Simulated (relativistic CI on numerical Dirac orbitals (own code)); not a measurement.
# Th31+: what numerical and physical settings do to a radial Dirac CI calculation

Reference input:

```
atom Th  Z=90  charge=31  electrons=59
nucleus A=232  rms_radius_fm=5.7848
hamiltonian dirac-coulomb  breit=on  qed=on  c_scale=1
orbitals kli  potential=per-configuration
slater_scale 1
correlation none
mixing on
grid step=0.0125 r_max=6.3
scf mixing=0.4 start=green max_iterations=150 tolerance=2e-08 node_fill=0.05
configurations
  [Kr] 4d10 4f13
  [Kr] 4d10 4f12 5s
  [Kr] 4d9 4f14
end
```

Computed lowest total energy -26002.56670 Ha, first excitation 79921.2 cm⁻¹, 33 SCF steps. Runs with settings changed; * marks those that are bad on purpose:

| Changed | Outcome | Lowest level | ΔE (Ha) | First excitation (cm⁻¹) | SCF steps | Message |
| --- | --- | --- | --- | --- | --- | --- |
| Slater scale 1.2, node fill of the KLI weights 0.01 | converged | 4d¹⁰4f¹³ ²F°7/2 | 0.0112 | 79956.0 | 33 |  |
| iteration limit 20 | converged | 4d¹⁰4f¹³ ²F°7/2 | 0 | 79921.2 | 33 |  |
| node fill of the KLI weights 0.5, grid step 0.03 | converged | 4d¹⁰4f¹³ ²F°7/2 | -0.00978 | 80839.0 | 33 |  |
| start potential previous | converged | 4d¹⁰4f¹³ ²F°7/2 | -1.23e-08 | 79921.2 | 27 |  |
| Slater scale -1 * | converged | 4d¹⁰4f¹³ ²F°7/2 | 0.00289 | 78441.6 | 33 |  |
| iteration limit 2 * | not converged |  |  |  | 2 | SCF of 1s2 2s2 2p6 3s2 3p6 3d10 4s2 4p6 4d10 4f13 did not converge |
